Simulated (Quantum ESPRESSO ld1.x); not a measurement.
Neutral plutonium, configuration [Rn] 5f6 7s2. Calculated with ld1.x of Quantum ESPRESSO 7.5: non-relativistic Kohn-Sham, LDA (Slater exchange, Gunnarsson-Lundqvist correlation), spin-unpolarised, spherical densities, point nucleus; relativity is left out, which matters for an element this heavy.

Normalised radial functions P(r) = r R(r), r in bohr:

```
   r/bohr * 5d, o 5f, + 7s (the largest magnitude, 1.26, reaches the edge; | marks zero, & curves that meet)
 0.001717                             &
 0.002031                             &
 0.002402                             &
 0.002842                             &
 0.003362                             &+
 0.003945                             &+
 0.004667                             &+
  0.00552                             &+
  0.00653                             &+
 0.007725                             &+
 0.009138                             &+
  0.01081                             &+
  0.01279                             &+
  0.01501                             &*
  0.01775                             &*
    0.021                             &*
  0.02484                             & *
  0.02938                            +o  *
  0.03476                            +o   *
  0.04112                            +o    *
  0.04864                            +|o     *
  0.05708                            +|o      *
  0.06752                             + o       *
  0.07987                             + o        *
  0.09449                             |+  o      *
   0.1118                             | +  o   *
   0.1322                             | +  * o
   0.1564                             *+      o
    0.185                      *      +         o
   0.2171                 *          +|          o
   0.2568              *            + |         o
   0.3038               *           + |       o
   0.3594                     *      +|   o
   0.4252                            o|&
   0.5029                      o      |  +        *
   0.5949                o            |  +                  *
   0.7038           o                 | +                        *
   0.8259         o                   +                          *
    0.977        o                 +  |                      *
    1.156          o             +    |                *
    1.367            o           +    |          *
    1.617               o         +   |     *
    1.913                   o        +|  *
    2.263                      o      |* +
    2.677                        o    *      +
    3.142                          o  *         +
    3.716                           o *          +
    4.396                            o*          +
      5.2                            o*         +
    6.152                             &       +
    7.277                             &    +
    8.608                             &  +
    10.18                             & +
    11.95                             &+
    14.14                             &
    16.72                             &
    19.78                             &
```

5d: eigenvalue -111.07 eV, 2 radial nodes at r = 0.155, 0.416 bohr, <r> = 0.843 bohr, 90 % of the charge inside 1.22 bohr. 5f: eigenvalue -8.670 eV, 1 radial node at r = 0.410 bohr, <r> = 1.25 bohr, 90 % of the charge inside 2.01 bohr. 7s: eigenvalue -3.462 eV, 6 radial nodes at r = 0.0204, 0.0753, 0.184, 0.396, 0.835, 1.98 bohr, <r> = 4.72 bohr, 90 % of the charge inside 6.89 bohr.

The run behind this took 0.81 s on one thread (processor not recorded).
